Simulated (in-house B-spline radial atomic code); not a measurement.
The outermost shell (largest non-relativistic mean radius) with and without relativity; Dirac values are averaged over j. Computed with a B-spline radial code for spherical atoms: non-relativistic Hartree-Fock and Dirac-Hartree-Fock, averages of the configuration (point nuclei without relativity, finite nuclei with it).

For ions that NIST doesn't list, the configuration is carried over from the isoelectronic series.

```csv
ion,configuration,outermost shell,radius non-relativistic (bohr),radius Dirac (bohr),radius change (%),level non-relativistic (eV),level Dirac (eV),spin-orbit splitting (eV)
Cl4+,[Ne] 3s2 3p1,3p,1.456,1.4549,-0.076529,-66.967,-66.982,0.19558
Gd4+,[Xe] 4f6,5p,1.5144,1.4803,-2.256,-72.538,-74.045,5.2247
Dy4+,[Xe] 4f8,?,?,?,?,?,?,?
Ho4+,[Xe] 4f9,?,?,?,?,?,?,?
Rn4+,[Xe] 4f14 5d10 6s2 6p2,6p,2.1763,2.0977,-3.6132,-48.380,-49.802,5.3028
Pu4+,[Rn] 5f4,6p,1.7464,1.6568,-5.1298,-64.112,-67.832,12.378
Es4+,[Rn] 5f9,6p,1.6264,1.5184,-6.6389,-68.985,-74.853,17.252
Rg4+,[Rn] 5f14 6d5 7s2,7s,2.5769,2.1188,-17.78,-41.967,-52.383,-
```

(1) Fill in the row of Dy4+.

(2) Fill in the row of Ho4+.

Answers

(1) outermost shell: 5p; radius non-relativistic (bohr): 1.4712; radius Dirac (bohr): 1.4335; radius change (%): -2.5593; level non-relativistic (eV): -74.644; level Dirac (eV): -76.473; spin-orbit splitting (eV): 5.9481.

(2) outermost shell: 5p; radius non-relativistic (bohr): 1.4509; radius Dirac (bohr): 1.4115; radius change (%): -2.7142; level non-relativistic (eV): -75.672; level Dirac (eV): -77.672; spin-orbit splitting (eV): 6.3363.

Cost: 16 timed runs behind this took 0.03 to 2.2 s of wall time each (median 0.46 s), on one thread (processor not recorded).
